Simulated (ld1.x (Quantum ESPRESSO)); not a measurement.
**Plane-wave convergence, TM potential for calcium**

calcium, norm-conserving Troullier–Martins (Kleinman–Bylander form), made with ld1.x (Quantum ESPRESSO) 7.5 (PBE, scalar-relativistic). Core [Ar], reference 3d0 4s1.5 4p0 (charge +0.5). Waves: 4s (bound): rc 3.45 bohr; 4p (bound, empty): rc 4.20 bohr; 3d (bound, empty): rc 1.40 bohr; 4f channel at -0.15 Ry: rc 3.20 bohr. Local part: all-electron potential smoothed inside 1.40 bohr (lloc = -2). Core correction: a·sin(br)/r model core inside 1.25 bohr.

The pseudo-atom Hamiltonian at the reference potential is diagonalised in spherical Bessel functions j_l(qr) that vanish at 20 bohr, with q² up to the cutoff. All-electron valence levels (Ry): 4s -0.4617, 4p -0.2628, 3d -0.3654.

Problem. How do the lowest levels (Ry) of each channel move with the cutoff, and are there ghosts?

Solution.

```
cutoff (Ry)     s #1     s #2     p #1     d #1     d #2    f #1    f #2  Σ f·Δε (mRy)
          8  -1.7388  -0.4611  -0.2628  -0.1351  -0.0077  0.0172  0.1168           0.9
         10  -2.0480  -0.4615  -0.2628  -0.1431  -0.0111  0.0172  0.1168           0.2
         12  -2.2222  -0.4616  -0.2628  -0.1515  -0.0145  0.0172  0.1168           0.1
        400  -2.3744  -0.4617  -0.2628  -0.3654  -0.0556  0.0172  0.1168           0.0
```

Result: ghost state, extra bound levels that the all-electron valence spectrum of the same l lacks: s at -32.3 eV (a true bound ghost makes a file unfit for plane-wave use); 10 mRy is reached at 6 Ry and 1 mRy at 8 Ry.

The cutoffs count occupied waves only; the empty 3d level needs 70 Ry at the loose tolerance.

The run behind this needed 2.5 s on one thread (processor not recorded).
